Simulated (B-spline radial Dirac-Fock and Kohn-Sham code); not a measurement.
# Binding energies of Ru⁵⁺

System: the Ru⁵⁺ ion, configuration [Kr] 4d3, inside a Watson sphere of charge -5 and radius 2 Å (a model of the Madelung potential; inside it an electron's potential energy is raised by 36.0 eV); nuclear rms radius 4.4809 fm (A = 102).

The computed values come from a radial finite-basis atomic code: Dirac-Fock ΔSCF + Breit + QED. Electron correlation is not included. Energies are counted from the vacuum level.

All terms are in eV, carry their sign (relaxation lowers the binding energy) and add up to the binding energy; ⟨r⟩ is the mean radius of the orbital in the initial state.

| subshell | −ε (Koopmans) | relaxation | Breit | QED | binding energy | ⟨r⟩ (bohr) |
| --- | --- | --- | --- | --- | --- | --- |
| K | 22286.8 | -56.36 | -42.18 | -21.11 | 22167.1 | 0.033 |
| L1 | 3315.1 | -27.58 | -3.64 | -2.49 | 3281.3 | 0.145 |
| L2 | 3055.6 | -30.61 | -6.22 | 0.23 | 3019.0 | 0.124 |
| L3 | 2924.0 | -29.77 | -4.11 | -0.03 | 2890.1 | 0.128 |
| M1 | 647.6 | -8.85 | -0.47 | -0.47 | 637.9 | 0.400 |
| M2 | 545.6 | -9.14 | -0.86 | 0.05 | 535.7 | 0.394 |
| M3 | 522.5 | -8.83 | -0.49 | 0.00 | 513.2 | 0.404 |
| M4 | 343.1 | -9.94 | -0.20 | 0.05 | 333.0 | 0.381 |
| M5 | 338.6 | -9.80 | -0.05 | 0.03 | 328.8 | 0.384 |
| N1 | 125.9 | -1.51 | -0.07 | -0.08 | 124.2 | 1.000 |
| N2 | 91.30 | -1.37 | -0.12 | 0.01 | 89.82 | 1.068 |
| N3 | 87.45 | -1.29 | -0.06 | 0.00 | 86.10 | 1.091 |
| N4,5 | 39.25 | -0.78 | 0.01 | 0.01 | 38.49 | 1.319 |

For the deepest level, K (1s), the Breit terms make up -0.190 % of the binding energy, QED -0.095 % and orbital relaxation -0.254 %.

Spin-orbit splittings: 2p 129.0 eV, 3p 22.52 eV, 3d 4.17 eV, 4p 3.72 eV.
